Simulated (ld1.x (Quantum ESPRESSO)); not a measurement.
## fermium (Fm) TM: all-electron and pseudo phase curves

```json
{
 "Element": "fermium",
 "Generator": "ld1.x (Quantum ESPRESSO) 7.5",
 "Type": "norm-conserving Troullier–Martins (Kleinman–Bylander form)",
 "Functional": "LDA (PZ)",
 "Relativity": "scalar-relativistic",
 "Frozen core": "[Rn]",
 "Valence charge": "14",
 "Reference configuration": "5f12 6d0 7s1 7p0 (charge +1)",
 "Partial waves": "7p (bound, empty): rc 3.60 bohr; 6d (bound, empty): rc 4.10 bohr; 5f (bound): rc 1.45 bohr; 7s (bound): rc 2.25 bohr",
 "Local potential": "the s channel",
 "Core correction": "a·sin(br)/r model core inside 1.40 bohr"
}
```

The phase is arctan(r·u′/u) with u = r·R(r), unwrapped; energies in Ry, scanned from -3 to 5 Ry. A pole is an energy at which the radial function vanishes at the test radius. The pseudo phase is shifted by a multiple of π to meet the all-electron one at the reference energy, and phase errors are pseudo minus all-electron; the curves can meet again beyond the range given. Levels narrower than the energy grid can be missing from the lists of poles.

**Question.** For each channel, where are the poles, and over which energies does the pseudopotential scatter like the atom?

**Answer.**

```csv
channel,radius (bohr),reference energy (Ry),"poles, all-electron","poles, pseudo",unbroken range about the reference energy with phases within 0.05 rad,phase error 1 Ry above the reference energy (rad)
s,4.43,-0.73,"-0.40, 2.45","-0.41, 0.57, 3.10",below 0.0,-0.518
p,4.43,-0.39,"-2.35, 0.43, 3.64","0.37, 3.02",-2.3 to 0.8,-0.029
d,4.43,-0.48,"-0.32, 1.80","-0.31, 1.99",below 0.3,+0.190
f,4.43,-0.88,"-0.89, 1.19, 3.89","-0.89, 1.45",below 0.1,+0.074
```

Phases in the p channel:

```
E (Ry)  all-electron  pseudo
 -3.00         1.423  -1.718
 -2.52         1.399  -1.735
 -2.04        -1.756  -1.762
 -1.56        -1.802  -1.806
 -1.08        -1.898  -1.901
 -0.60        -2.321  -2.325
 -0.12        -4.368  -4.374
  0.36        -4.692  -4.709
  0.84        -4.816  -4.866
  1.32        -4.977  -5.340
  1.80        -5.946  -7.503
  2.28        -7.556  -7.749
  2.76        -7.744  -7.826
  3.24        -7.815  -7.875
  3.72        -7.861  -7.920
  4.20        -7.901  -7.982
  4.68        -7.952  -8.146
```

Cost: the run behind this took 3.4 s of wall time on one thread (processor not recorded).
